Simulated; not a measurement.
Polarisabilities and homonuclear dispersion coefficients (atomic units). Method: scalar-relativistic Kohn-Sham, LDA (Slater exchange, VWN5 correlation), spin-polarised, spherical densities, finite nucleus; open shells are filled with parallel spins first (spin-orbit coupling, left out, can overturn this in heavy ions); Fermi nuclear charge, rms radius of each element as measured or else 0.836 A^(1/3) + 0.57 fm; computed with a radial shooting solver on a logarithmic mesh with Libxc functionals. Response by self-consistent Sternheimer equations with the Hartree and adiabatic LDA kernel, the relativistic mass of each level held fixed and spin-orbit coupling left out. "Uncoupled" leaves out the induced potential. Quadrupole and octupole values are given only where no p, d or f shell is open.

species,configuration,alpha1 (bohr^3),"alpha1, uncoupled",alpha2 (bohr^5),alpha3 (bohr^7),C6,C8,recommended alpha1
Cu,[Ar] 3d10 4s1,39.09,59.51,389.8,5776,249.5,11470,46.5 +/- 0.5
Zn+,[Ar] 3d10 4s1,16.02,22.87,66.10,589.8,66.93,1633,-
Ga2+,[Ar] 3d10 4s1,8.888,12.21,23.51,138.0,27.38,450.7,-
Ge3+,[Ar] 3d10 4s1,5.643,7.556,10.81,46.06,13.65,167.6,-
As4+,[Ar] 3d10 4s1,3.878,5.099,5.747,18.85,7.656,74.23,-
Se5+,[Ar] 3d10 4s1,2.809,3.644,3.356,8.810,4.651,36.91,-
Br6+,[Ar] 3d10 4s1,2.113,2.712,2.095,4.525,2.994,19.94,-
Kr7+,[Ar] 3d10 4s1,1.637,2.082,1.374,2.494,2.013,11.47,-
Rb8+,[Ar] 3d10 4s1,1.296,1.636,0.9371,1.453,1.402,6.930,-

Recommended values: Schwerdtfeger and Nagle, table of static dipole polarisabilities (2023 update), measured or computed.

Time and hardware: 9 timed runs behind this needed 0.61 to 3.3 s of wall time each (median 0.62 s), on one thread (processor not recorded).
